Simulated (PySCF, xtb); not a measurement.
2-(furan-2-yl)-1,3,4-oxadiazole (C₆H₄N₂O₂), SMILES c1coc(-c2nnco2)c1. One conformer was computed; it need not be the lowest.

Harmonic wavenumbers (cm⁻¹) from GFN2-xTB run with xtb 6.7.1 at its own minimum, in rising order: 68, 118, 124, 335, 394, 437, 587, 626, 655, 718, 781, 808, 826, 850, 860, 882, 954, 968, 1038, 1064, 1073, 1116, 1124, 1148, 1198, 1227, 1311, 1385, 1420, 1494, 1510, 1598, 3171, 3187, 3197, 3201.

Question: What does PBE0-D3(BJ)/def2-SVP (PySCF 2.14.0) give at its own minimum? (Estimate from the structure and the level; the computed values follow.)

Answer: 73, 128, 145, 343, 407, 472, 616, 668, 686, 767, 775, 845, 858, 907, 916, 930, 992, 1008, 1031, 1097, 1117, 1167, 1178, 1223, 1269, 1301, 1407, 1481, 1519, 1593, 1596, 1725, 3282, 3295, 3311, 3316. Paired by order, the mean absolute difference is 56 cm⁻¹ and the zero-point energies are 59.3 and 62.1 kcal/mol.
